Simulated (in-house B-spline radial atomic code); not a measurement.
Orbital energies and mean radii along the 8-electron series, configuration 1s2 2s2 2p1/2(2) 2p3/2(2). The effective charge is n√(-2ε), a non-relativistic measure. Computed with a radial B-spline atomic code at the basis-set limit: Dirac-Hartree-Fock, jj configuration that fills j = l - 1/2 first, finite nuclei.

```
  ion   Z  energy of 2p1/2 (Eh)  mean radius of 2p1/2 (bohr)  energy of 2p3/2 (Eh)  mean radius of 2p3/2 (bohr)  effective charge of 2p1/2
Pa83+  91              -1079.88                     0.045513               -939.63                     0.055002                     92.947
 U84+  92                     ?                            ?                     ?                            ?                          ?
Np85+  93              -1141.14                     0.043911                  -985                     0.053669                     95.546
Pu86+  94                     ?                            ?                     ?                            ?                          ?
Am87+  95              -1205.13                     0.042359              -1031.52                     0.052393                     98.189
Cm88+  96              -1238.22                     0.041599              -1055.21                     0.051774                     99.528
```

Q: Fill in the row of U84+.

A: energy of 2p1/2 (Eh): -1110.18; mean radius of 2p1/2 (bohr): 0.044706; energy of 2p3/2 (Eh): -962.18; mean radius of 2p3/2 (bohr): 0.054328; effective charge of 2p1/2: 94.241.

Q: Fill in the row of Pu86+.

A: energy of 2p1/2 (Eh): -1172.78; mean radius of 2p1/2 (bohr): 0.043129; energy of 2p3/2 (Eh): -1008.12; mean radius of 2p3/2 (bohr): 0.053024; effective charge of 2p1/2: 96.862.

Q: How does the screening of 2p1/2 change?

A: Z less the effective charge goes from -1.95 at Z = 91 to -3.53 at Z = 96; as the effective charge is taken from the energy by the non-relativistic formula, relativistic binding enters this too.

Run times: 6 timed runs behind this needed 0.12 to 0.18 s of wall time each (median 0.18 s), on one thread (processor not recorded).
